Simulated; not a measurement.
Mt, configuration [Rn] 5f14 6d7 7s2 (a chosen configuration; the ground configuration is not known).

Calculated with a radial shooting solver on a logarithmic mesh with Libxc functionals: Dirac Kohn-Sham, PBEsol, spin-unpolarised, spherical densities, finite nucleus; open shells fill j = l - 1/2 first; Fermi nuclear charge, rms radius 6.02 fm (estimated from 0.836 A^(1/3) + 0.57 fm).

Energy parts (Ry):
total: -87880.8286
kinetic: 121737.6401
electron-nucleus: -239975.6499
Hartree: 31667.1948
exchange-correlation: -1310.0137

Orbitals (lengths in bohr, moments of r in powers of bohr; r(max) is where P^2 peaks):
orbital  occ.  eigenvalue (Ry)    r(max)      <r>  small-component weight
1s1/2       2        -13062.70  0.005679  0.01035                1.92e-01
2s1/2       2        -2618.427   0.03652  0.04246                4.70e-02
2p1/2       2        -2548.554   0.02425  0.03320                4.76e-02
2p3/2       4        -1865.674   0.03572  0.04605                3.67e-02
3s1/2       2        -695.5567    0.1047   0.1121                1.65e-02
3p1/2       2        -661.4878   0.09547   0.1039                1.66e-02
3p3/2       4        -497.4587    0.1178   0.1268                1.33e-02
3d3/2       4        -443.7739   0.08923   0.1082                1.32e-02
3d5/2       6        -414.7629   0.09477   0.1145                1.25e-02
4s1/2       2        -195.0104    0.2319   0.2408                6.37e-03
4p1/2       2        -178.4783    0.2262   0.2364                6.29e-03
4p3/2       4        -132.2755    0.2673   0.2787                5.04e-03
4d3/2       4        -106.4030    0.2534   0.2704                4.81e-03
4d5/2       6        -98.72186    0.2641   0.2818                4.55e-03
4f5/2       6        -64.69508    0.2168   0.2615                4.20e-03
4f7/2       8        -62.46182    0.2214   0.2669                4.09e-03
5s1/2       2        -48.75525    0.4639   0.4793                2.37e-03
5p1/2       2        -41.48768    0.4691   0.4883                2.26e-03
5p3/2       4        -28.55662    0.5476   0.5731                1.75e-03
5d3/2       4        -17.94383    0.5690   0.6109                1.52e-03
5d5/2       6        -16.08548    0.5918   0.6373                1.41e-03
5f5/2       6         -3.78103    0.6494   0.7683                9.68e-04
5f7/2       8         -3.41981    0.6628   0.7880                9.26e-04
6s1/2       2         -8.13017    0.9348    1.003                6.59e-04
6p1/2       2         -5.64444    0.9882    1.081                5.66e-04
6p3/2       4         -3.18765     1.190    1.330                3.76e-04
6d3/2       4         -0.52104     1.488    1.898                1.84e-04
6d5/2       3         -0.36064     1.591    2.086                1.53e-04
7s1/2       2         -0.59023     2.286    2.701                8.55e-05

The highest occupied level is 6d5/2 at -4.907 eV. Summed over all electrons, <r^2> = 81.86 bohr^2, which gives a Langevin (diamagnetic) susceptibility term of -64.8 x 10^-6 cm^3/mol. The density falls to 0.001 e/bohr^3 at r = 4.54 bohr. The electron density at the nucleus is 2.67e+07 e/bohr^3.

Run time: the calculation behind this took 0.28 s on one thread of Arm Neoverse N1. The host was shared with other jobs.
